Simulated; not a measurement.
Reactions of `F[SiH]([SiH3])[CH2][AlH2]`.

Program: an electronic-structure code. Geometries: PBE0-D4/def2-TZVP. ΔE: electronic, gas phase. CCSD(T)/CBS adds triple-zeta CCSD(T) − MP2 to the extrapolated MP2 energy (def2 sets, frozen cores). This one scheme is used for every species. For Br, Ga outer-core shells are correlated without core-valence functions, which leaves a few kJ/mol of doubt a bond. Scalar relativity is left out up to krypton. One conformer a species, not always the lowest.

Question: Order these by ΔE at CCSD(T)/CBS, lowest first. (Best estimate.)
A. `F[SiH]([SiH3])[CH2][AlH2]` + `OC=S` → `F[SiH]([SiH3])OC=S` + `[CH3][AlH2]`
B. `F[SiH]([SiH3])[CH2][AlH2]` + SiH₄ → `F[SiH]([SiH3])C[SiH3]` + `[AlH3]`
C. `F[SiH]([SiH3])[CH2][AlH2]` + `[OH][Ga]([Br])[Br]` → `[SiH3][O][Ga]([Br])[Br]` + `F[SiH2][CH2][AlH2]`
D. `F[SiH]([SiH3])[CH2][AlH2]` + `N[SiH2]N` → `N[SiH2]N[CH2][AlH2]` + `F[SiH2][SiH3]`
E. `F[SiH]([SiH3])[CH2][AlH2]` + `CC1BO1` → `CC1([SiH3])BO1` + `F[SiH2][CH2][AlH2]`
F. `F[SiH]([SiH3])[CH2][AlH2]` → `F[CH2][Al]([SiH3])[SiH3]`
G. `F[SiH]([SiH3])[CH2][AlH2]` + H₂ → `F[SiH2][CH2][AlH2]` + SiH₄
H. `F[SiH]([SiH3])[CH2][AlH2]` + CH₃OH → `CO[SiH](F)[SiH3]` + `[CH3][AlH2]`

Answer: C (-1.04 eV), H (-0.86 eV), A (-0.68 eV), G (-0.22 eV), E (+0.06 eV), B (+0.21 eV), D (+1.37 eV), F (+2.63 eV).

Largest T1 diagnostic: 0.018, for `OC=S`.

Wall times of runs on species here: PBE0-D4/def2-TZVP vibrational analysis (14 runs), 0.15 s to 4.2 min each. They ran on 2 to 4 threads of various AMD EPYC, Arm Neoverse and Intel Xeon processors (where recorded), plus one NVIDIA H100 GPU for one of the runs. Some shared hosts and GPUs; development build.
